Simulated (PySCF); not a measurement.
**[Ac(H2O)2]3+ at several levels of theory**

Computed with PySCF 2.14.0 (density fitting, no spin-orbit coupling) at the geometry relaxed with PBE:

```xyz
7
[Ac(H2O)2]3+ (singlet)
Ac   -1.2374   -0.2409   -0.0077
O     0.1848   -0.0262    1.9649
H     1.0925    0.3830    2.0546
H    -0.0112   -0.3198    2.9013
O     0.1941    0.0798   -1.9630
H     1.0873   -0.3207   -2.1674
H     0.0119    0.6234   -2.7827
```

```json
{"level": "PBE", "basis": "Ac Stuttgart RSC 1997 with ECP60, O def2-SVP, H def2-SVP", "state": "singlet", "HOMO (eV)": "-23.52", "gap (eV)": "5.90", "charge on Ac1 (e)": "2.20", "population of f-type functions on Ac1 (core shells left out)": "0.18", "dipole about the centre of mass (D)": "4.05", "largest force component (eV/Å)": "0.02"}
{"level": "TPSS", "basis": "the same", "state": "singlet", "HOMO (eV)": "-23.60", "gap (eV)": "6.20", "charge on Ac1 (e)": "2.23", "population of f-type functions on Ac1 (core shells left out)": "0.18", "dipole about the centre of mass (D)": "3.98", "largest force component (eV/Å)": "0.09"}
{"level": "PBE", "basis": "Ac Stuttgart RSC 1997 with ECP60, O def2-TZVP, H def2-TZVP", "state": "singlet", "HOMO (eV)": "-23.52", "gap (eV)": "5.89", "charge on Ac1 (e)": "2.36", "population of f-type functions on Ac1 (core shells left out)": "0.16", "dipole about the centre of mass (D)": "4.03", "largest force component (eV/Å)": "0.32"}
{"level": "PBE", "basis": "Ac cc-pVDZ-X2C, O x2c-SVPall, H x2c-SVPall", "state": "singlet", "HOMO (eV)": "-23.44", "gap (eV)": "5.91", "charge on Ac1 (e)": "2.24", "population of f-type functions on Ac1 (core shells left out)": "0.15", "dipole about the centre of mass (D)": "4.03", "largest force component (eV/Å)": "0.04"}
```

Charges are Mulliken's, which hang on the basis. The relaxation used the grid (50, 194), these runs (75, 302) or, all-electron (x2c bases, spin-free X2C Hamiltonian), (99, 590).

Question: A further run in the first row's basis gives HOMO (eV) -24.30, gap (eV) 7.22, charge on Ac1 (e) 2.27, population of f-type functions on Ac1 (core shells left out) 0.17, dipole about the centre of mass (D) 3.87, largest force component (eV/Å) 0.27. Which level was it?
A. B3LYP
B. TPSSh
C. M06-L

Answer: B. The others give HOMO -23.84 eV (M06-L); -24.98 eV (B3LYP).

In the first row's basis the gap widens with exact exchange: 5.9 to 6.9 eV for PBE, TPSS, M06-L (none); 7.2 to 7.8 eV for TPSSh, B3LYP (a fixed share).

Run times: 7 timed runs behind this (inputs of 7 atoms) took 4.6 to 31 s of wall time each (median 6.9 s), on 4 threads of Arm Neoverse V2. The hosts were shared with other jobs, which can slow a run.
